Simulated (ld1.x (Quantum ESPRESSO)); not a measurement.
PBEsol TM semilocal dataset for At (Z = 85), scalar-relativistic all-electron reference.

The input file (ld1.x (Quantum ESPRESSO) 7.5):

```
&input
   title='At', zed=85., rel=1, dft='PBESOL', iswitch=3,
   config='[Xe] 4f14 5d10 6s1.75 6p5.25',
   nld=3, rlderiv=2.00, eminld=-5.0, emaxld=5.0, deld=0.02
 /
 &inputp
   pseudotype=1, tm=.true., lloc=0,
   nlcc=.true., new_core_ps=.true., rcore=1.45,
   file_pseudopw='At.pp', file_wfcaegen='ae.wfc', file_wfcncgen='nc.wfc'
 /
3
6P  2  1   5.25   0.00  1.65  1.65  0.0
5D  3  2  10.00   0.00  1.80  1.80  0.0
6S  1  0   1.75   0.00  1.85  1.85  0.0
 &test
   configts(1)='5d10 6s1.75 6p5.25'
 /
```

Command:

```bash
ld1.x < At.in > At.out
```

The program printed (shortened: banner, matrices, multipoles, cross overlaps and the repeated all-electron block are left out):

```
Program LD1 v.7.5
     --------------------------- All-electron run ----------------------------

     At
     scalar relativistic calculation

     atomic number is 85.00
     dft =PBESOL   lsd =0 sic =0 latt =0  beta=0.20 tr2=1.0E-14
     Exchange-correlation= PBESOL
                           (   1   4  10   8   0   0   0)
     mesh =1285 r(mesh) = 100.21809 a.u. xmin = -7.00 dx = 0.01250
     1 Ry =  13.60569312 eV, c = 137.03599908

     n l     nl                  e(Ry)          e(Ha)          e(eV)
     1 0     1S 1( 2.00)     -7049.4751     -3524.7375    -95912.9942
     2 0     2S 1( 2.00)     -1278.0331      -639.0165    -17388.5260
     2 1     2P 1( 6.00)     -1086.7148      -543.3574    -14785.5075
     3 0     3S 1( 2.00)      -311.8344      -155.9172     -4242.7234
     3 1     3P 1( 6.00)      -257.5806      -128.7903     -3504.5628
     4 0     4S 1( 2.00)       -73.4414       -36.7207      -999.2210
     4 1     4P 1( 6.00)       -55.6794       -27.8397      -757.5565
     3 2     3D 1(10.00)      -204.8566      -102.4283     -2787.2156
     5 0     5S 1( 2.00)       -13.7406        -6.8703      -186.9502
     5 1     5P 1( 6.00)        -8.6140        -4.3070      -117.1998
     4 2     4D 1(10.00)       -35.9351       -17.9675      -488.9217
     4 3     4F 1(14.00)       -14.3294        -7.1647      -194.9609
     5 2     5D 1(10.00)        -2.9393        -1.4696       -39.9908
     6 0     6S 1( 1.75)        -1.4462        -0.7231       -19.6769
     6 1     6P 1( 5.25)        -0.5036        -0.2518        -6.8512

     final scf error:  5.0E-16 reached in  26 iterations

     Etot =  -45723.751156 Ry,  -22861.875578 Ha, -622103.326662 eV

     Ekin =   52269.390040 Ry,   26134.695020 Ha,  711161.280606 eV
     Encl = -114616.137710 Ry,  -57308.068855 Ha,-1559431.996630 eV
     Eh   =   17433.404605 Ry,    8716.702302 Ha,  237193.553141 eV
     Exc  =    -810.408090 Ry,    -405.204045 Ha,  -11026.163778 eV

     normalization and overlap integrals

     s(1S/1S) =  1.000000  <r> =   0.0153  <r2> =    0.0003  r(max) =   0.0093
     s(2S/2S) =  1.000000  <r> =   0.0643  <r2> =    0.0049  r(max) =   0.0541
     s(2P/2P) =  1.000000  <r> =   0.0588  <r2> =    0.0042  r(max) =   0.0454
     s(3S/3S) =  1.000000  <r> =   0.1659  <r2> =    0.0315  r(max) =   0.1526
     s(3P/3P) =  1.000000  <r> =   0.1685  <r2> =    0.0330  r(max) =   0.1545
     s(4S/4S) =  1.000000  <r> =   0.3633  <r2> =    0.1489  r(max) =   0.3438
     s(4P/4P) =  1.000000  <r> =   0.3886  <r2> =    0.1714  r(max) =   0.3614
     s(3D/3D) =  1.000000  <r> =   0.1528  <r2> =    0.0273  r(max) =   0.1249
     s(5S/5S) =  1.000000  <r> =   0.7882  <r2> =    0.6952  r(max) =   0.7370
     s(5P/5P) =  1.000000  <r> =   0.8948  <r2> =    0.9009  r(max) =   0.8145
     s(4D/4D) =  1.000000  <r> =   0.4065  <r2> =    0.1905  r(max) =   0.3706
     s(4F/4F) =  1.000000  <r> =   0.4178  <r2> =    0.2072  r(max) =   0.3270
     s(5D/5D) =  1.000000  <r> =   1.1222  <r2> =    1.4464  r(max) =   0.9703
     s(6S/6S) =  1.000000  <r> =   1.9471  <r2> =    4.2740  r(max) =   1.7029
     s(6P/6P) =  1.000000  <r> =   2.6138  <r2> =    7.8479  r(max) =   2.1594

     ------------------------ End of All-electron run ------------------------

     --------------------- Generating NC pseudopotential ---------------------

      Generating local pot.: lloc=0, matching radius rcloc =   1.8500

      Computing core charge for nlcc:

       r > 1.47 : true rho core
      Core charge pseudized with two Bessel functions
      Integrated core pseudo-charge :   8.89

      Wfc   6P  rcut= 1.661  Using Troullier-Martins method

      Wfc   5D  rcut= 1.790  Using Troullier-Martins method

     ------------------- End of pseudopotential generation -------------------

     Computing logarithmic derivative in   1.99096
     Computing logarithmic derivative in   1.99096
     Computing the partial wave expansion
       no projector for channel:   0
     R is outside the sphere for l=    1 j= 0.00
     R is outside the sphere for l=    2 j= 0.00

     ---------------------- Testing the pseudopotential ----------------------

     At
     scalar relativistic calculation

     atomic number is 85.00   valence charge is 17.00
     dft =PBESOL   lsd =0 sic =0 latt =0  beta=0.20 tr2=1.0E-14
     mesh =1285 r(mesh) = 100.21809 xmin = -7.00 dx = 0.01250

     n l     nl             e AE (Ry)        e PS (Ry)    De AE-PS (Ry)
     3 2     5D   1(10.00)       -2.93927       -2.93927        0.00000
     1 0     6S   1( 1.75)       -1.44622       -1.44623        0.00001
     2 1     6P   1( 5.25)       -0.50356       -0.50354       -0.00001

     eps = 7.8E-15  iter = 11

     Etot =  -45723.751156 Ry,  -22861.875578 Ha, -622103.326662 eV
     Etotps =  -207.887554 Ry,    -103.943777 Ha,   -2828.454270 eV

     Ekin =      96.929181 Ry,      48.464591 Ha,    1318.788694 eV
     Encl =    -306.415174 Ry,    -153.207587 Ha,   -4168.990824 eV
     Ehrt =     161.711776 Ry,      80.855888 Ha,    2200.200793 eV
     Ecxc =     -40.317107 Ry,     -20.158553 Ha,    -548.542182 eV
     (Ecc =     -15.491963 Ry,      -7.745981 Ha,    -210.778888 eV)
     Epseu=    -119.796231 Ry,     -59.898115 Ha,   -1629.910750 eV

     ---------------------- End of pseudopotential test ----------------------
```

Generation and configuration tests took about 1.8 s on one core of a shared server CPU.
